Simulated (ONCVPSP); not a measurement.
# Pseudopotential generation for Ru: ONCV, PBE, scalar-relativistic.

ONCVPSP 4.0.1 was run on this input:

```
# ATOM AND REFERENCE CONFIGURATION
# atsym  z   nc   nv     iexc    psfile
  Ru 44.00    8    2        4      upf
#
#   n    l    f
    1    0    2.00
    2    0    2.00
    2    1    6.00
    3    0    2.00
    3    1    6.00
    3    2   10.00
    4    0    2.00
    4    1    6.00
    4    2    7.00
    5    0    0.50
#
# PSEUDOPOTENTIAL AND OPTIMIZATION
# lmax
    2
#
#   l,   rc,      ep,       ncon, nbas, qcut
    0    2.35    0.00    3    7    2.80
    1    1.95    0.14    4    8    3.40
    2    1.30    0.00    3    6    8.00
#
# LOCAL POTENTIAL
# lloc, lpopt,  rc(5),   dvloc0
    4    5    1.20    0.00
#
# VANDERBILT-KLEINMAN-BYLANDER PROJECTORs
# l, nproj, debl
    0    1    3.20
    1    2    3.40
    2    2    3.40
#
# MODEL CORE CHARGE
# icmod, fcfact, rcfact
    0    0.00    0.00
#
# LOG DERIVATIVE ANALYSIS
# epsh1, epsh2, depsh
   -2.00    5.00    0.02
#
# OUTPUT GRID
# rlmax, drl
    6.00    0.01
#
# TEST CONFIGURATIONS
# ncnf
    4
# nvcnf
#   n    l    f
    2
    4    2    7.00
    5    0    1.00
#
    2
    4    2    7.00
    5    0    0.00
#
    2
    4    2    6.00
    5    0    0.00
#
    2
    4    2    5.00
    5    0    0.00
#
```

Command:

```bash
oncvpsp.x < Ru.dat > Ru.out
```

The program printed (shortened: citation, most of the input echo, consistency checks and plot data are left out):

```
[... start of the log left out ...]
Begin loop to  construct optimized pseudo wave functions
and semi-local pseudopoentials for all angular momenta

Calculating optimized projector #   1

 for l=   0

    Fraction of norm inside rc  0.241175
    Optimizing pswf for qcut=   2.80 a_B^-1,  ecut=   3.92 Ha
    Residual kinetic energy error=  2.48D-04 Ha

    Energy error per electron        Cutoff
         Ha          eV             Ha
         0.01000     0.27211        2.11
         0.00100     0.02721        3.32
         0.00010     0.00272        5.73
         0.00001     0.00027       19.05

   Wellstate for l =  1  n =  5
     eigenvalue =   0.1400
     asymptotic potential =   0.6400
     half-point radius =  3.3613

   Wellstate for l =  1  n =  7
     eigenvalue =   3.5400
     asymptotic potential =   4.0400
     half-point radius =  3.5053

Calculating optimized projector #   1

 for l=   1

    Fraction of norm inside rc  0.125434
    Optimizing pswf for qcut=   3.39 a_B^-1,  ecut=   5.75 Ha

optimize: ERROR ps0norm > uunorm, code will stop
```

The run stopped because the continuity conditions at rc already need more norm inside rc than the all-electron wave has, so norm conservation cannot be met.

The run took about 0.63 s on one core of a shared server CPU.
